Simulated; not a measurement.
Task: Isoelectronic series with 16 electrons, each ion in its NIST ground configuration. Calculated with a radial shooting solver on a logarithmic mesh with Libxc functionals: Dirac Kohn-Sham, PBEsol, spin-unpolarised, spherical densities, point nucleus; open shells fill j = l - 1/2 first. Total energies (hartree) and mean radii <r> (bohr):

| ion | configuration | E (hartree) | 3p3/2 | 3p1/2 |
|---|---|---|---|---|
| S | [Ne] 3s2 3p4 | -398.40880 | 2.074 | 2.065 |
| Cr8+ | [Ne] 3s2 3p4 | -1027.16069 | 0.8316 | 0.8262 |
| Ge16+ | [Ne] 3s2 3p4 | -1965.77389 | 0.5361 | 0.5302 |
| Zr24+ | [Ne] 3s2 3p4 | -3223.20538 | 0.3964 | 0.3897 |
| Ba40+ | [Ne] 3s2 3p4 | -6751.6180 | 0.2600 | 0.2512 |
| Gd48+ | [Ne] 3s2 3p4 | -9064.0691 | 0.2213 | 0.2114 |
| Hf56+ | [Ne] 3s2 3p4 | -11781.4653 | 0.1923 | 0.1810 |
| Hg64+ | [Ne] 3s2 3p4 | -14946.3349 | 0.1697 | 0.1570 |
| Ra72+ | [Ne] 3s2 3p4 | -18617.3605 | 0.1515 | 0.1373 |
| Cm80+ | [Ne] 3s2 3p4 | -22878.5466 | 0.1365 | 0.1206 |
| Rf88+ | [Ne] 3s2 3p4 | -27856.9132 | 0.1240 | 0.1061 |

Estimate the row of Cd32+ ([Ne] 3s2 3p4).

Result: E (hartree) -4812.55990; 3p3/2 0.3143; 3p1/2 0.3066.

Cost: 12 timed runs behind this needed 0.08 to 5.1 s of wall time each (median 0.08 s), on one thread of Arm Neoverse N1. The hosts were shared, so the times are rough.
